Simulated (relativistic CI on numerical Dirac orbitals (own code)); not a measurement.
## Inner-shell lines of Tl⁴⁹⁺

Method of calculation: Dirac-Coulomb-Breit CI, orbitals from a KLI potential per configuration, model QED, valence Slater integrals scaled by 0.85 (own radial code, finite nucleus).

Configurations in the expansion (outside the closed core [Ar]): 3d10 4s2 4p2, 3d9 4s2 4p3, 3d9 4s2 4p2 4f, 3d9 4s2 4p2 5p, 3d9 4s 4p4, 3d10 4s 4p3. Levels of other configurations are missing.

The table holds the strongest lines. The upper levels have an inner-shell vacancy. Auger decay, open to those above the ionisation limit, is not computed, and radiative decays to configurations outside the model are missing too. Absolute energies can be off by a few tenths of a per cent, and at this charge the scaling can make term splittings too narrow, so close lines can change order. LS names give the leading component, which can be well under half, for lower levels too. Brackets number the levels in order of energy.

```
  λ (Å)                       Upper                  Lower   A (s⁻¹)  gA (s⁻¹)
4.73409   3d9 4s2 4p2 4f 3D°_1 [96]  3d10 4s2 4p2 3P_0 [1]  2.83e+14  8.48e+14
4.73238  3d9 4s2 4p2 4f 1D°_2 [209]  3d10 4s2 4p2 1D_2 [3]  2.85e+14  1.42e+15
4.73204  3d9 4s2 4p2 4f 3D°_1 [206]  3d10 4s2 4p2 3P_1 [2]  2.70e+14  8.09e+14
4.73106  3d9 4s2 4p2 4f 3D°_2 [207]  3d10 4s2 4p2 3P_1 [2]  2.75e+14  1.38e+15
4.73105  3d9 4s2 4p2 4f 1F°_3 [210]  3d10 4s2 4p2 1D_2 [3]  2.77e+14  1.94e+15
4.72953  3d9 4s2 4p2 4f 3D°_3 [338]  3d10 4s2 4p2 3P_2 [6]  2.80e+14  1.96e+15
4.72845  3d9 4s2 4p2 4f 3P°_1 [211]  3d10 4s2 4p2 1D_2 [3]  2.78e+14  8.35e+14
4.72778  3d9 4s2 4p2 4f 3D°_1 [341]  3d10 4s2 4p2 1S_0 [7]  2.75e+14  8.26e+14
4.72735  3d9 4s2 4p2 4f 3P°_2 [339]  3d10 4s2 4p2 3P_2 [6]  2.78e+14  1.39e+15
4.72721  3d9 4s2 4p2 4f 3P°_1 [340]  3d10 4s2 4p2 3P_2 [6]  2.76e+14  8.28e+14
4.57157  3d9 4s2 4p2 4f 3D°_1 [115]  3d10 4s2 4p2 3P_0 [1]  5.54e+14  1.66e+15
4.57048  3d9 4s2 4p2 4f 3D°_1 [264]  3d10 4s2 4p2 3P_1 [2]  4.98e+14  1.49e+15
4.56756  3d9 4s2 4p2 4f 1F°_3 [273]  3d10 4s2 4p2 1D_2 [3]  5.03e+14  3.52e+15
4.56663  3d9 4s2 4p2 4f 3D°_2 [269]  3d10 4s2 4p2 3P_1 [2]  3.17e+14  1.58e+15
4.56653  3d9 4s2 4p2 4f 1D°_2 [274]  3d10 4s2 4p2 1D_2 [3]  4.21e+14  2.11e+15
4.56508  3d9 4s2 4p2 4f 3S°_1 [382]  3d10 4s2 4p2 3P_2 [6]  5.40e+14  1.62e+15
4.56398  3d9 4s2 4p2 4f 1P°_1 [275]  3d10 4s2 4p2 1D_2 [3]  5.54e+14  1.66e+15
4.56277  3d9 4s2 4p2 4f 3P°_2 [384]  3d10 4s2 4p2 3P_2 [6]  5.06e+14  2.53e+15
4.56271  3d9 4s2 4p2 4f 1P°_1 [387]  3d10 4s2 4p2 1S_0 [7]  5.15e+14  1.55e+15
4.56269  3d9 4s2 4p2 4f 3D°_3 [385]  3d10 4s2 4p2 3P_2 [6]  4.06e+14  2.84e+15
```

Timing: the run behind this took 2.2 s (wall time) on one thread (processor not recorded).
